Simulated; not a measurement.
Reactions of `[CH3][Ga]([CH3])[CH]=O`.

Calculated with an electronic-structure code (gas phase, PBE0-D4/def2-TZVP geometries, no zero-point term in ΔE). CBS: MP2 limit from def2 TZ/QZ plus the TZ coupled-cluster correction, frozen cores. This one scheme is used for every species. Functionals use def2-TZVPP. Triplets are unrestricted, without spin–orbit coupling. For Ga, Ge outer-core shells are correlated without core-valence functions, which leaves a few kJ/mol of doubt a bond. Scalar relativity is left out up to krypton. One conformer a species, not always the lowest.

```
                                                                                       reaction  CCSD(T)/CBS(def2) (eV)
                                       `[CH3][Ga]([CH3])[CH]=O` + H₂ → `[CH3][GaH][CH]=O` + CH₄                       ?
                               `[CH3][Ga]([CH3])[CH]=O` + NH₃ → `[CH3][Ga]([CH3])[NH2]` + `C=O`                   -0.78
               `[CH3][Ga]([CH3])[CH]=O` + `O=C1C[SiH2]1` → `[CH3][GaH][CH]=O` + `CC1[SiH2]C1=O`                    0.38
                      `[CH3][Ga]([CH3])[CH]=O` + `CN(C)N` → `CN(C)[NH][Ga]([CH3])[CH3]` + `C=O`                   -0.82
                              `[CH3][Ga]([CH3])[CH]=O` → `[CH3][GaH][CH]=O` + `[CH2]` (triplet)                    4.92
                        `[CH3][Ga]([CH3])[CH]=O` + `CC(O)F` → `CC(O)(F)C=O` + `[CH3][GaH][CH3]`                   -0.15
`[CH3][Ga]([CH3])[CH]=O` + `C[O][GeH]([NH2])[Cl]` → `C[NH][GeH]([Cl])[O]C` + `[CH3][GaH][CH]=O`                       ?
                     `[CH3][Ga]([CH3])[CH]=O` + `O[SiH3]` → `[CH3][Ga]([CH3])[O][SiH3]` + `C=O`                   -1.22
```

(1) Fill in the missing values. (An estimate is asked.)

Largest T1 diagnostic: 0.017, for `O=C1C[SiH2]1`.

Answers

(1) The program gave: `[CH3][Ga]([CH3])[CH]=O` + H₂ → `[CH3][GaH][CH]=O` + CH₄: -0.30 eV; `[CH3][Ga]([CH3])[CH]=O` + `C[O][GeH]([NH2])[Cl]` → `C[NH][GeH]([Cl])[O]C` + `[CH3][GaH][CH]=O`: +0.79 eV.

Wall times of runs on species here (2 to 20 atoms): PBE0-D4/def2-TZVPP single point (19 runs), 0.05 to 10 s each on 2 to 4 threads, plus one NVIDIA H100 GPU for 3 of the runs; PBE0-D4/def2-TZVP vibrational analysis (12 runs), 0.15 s to 3.9 min each on 2 to 4 threads, plus one NVIDIA H100 GPU for one of the runs. They ran on various AMD EPYC, Arm Neoverse and Intel Xeon processors (where recorded). Some hosts and some GPUs were shared, and the program was a development build.
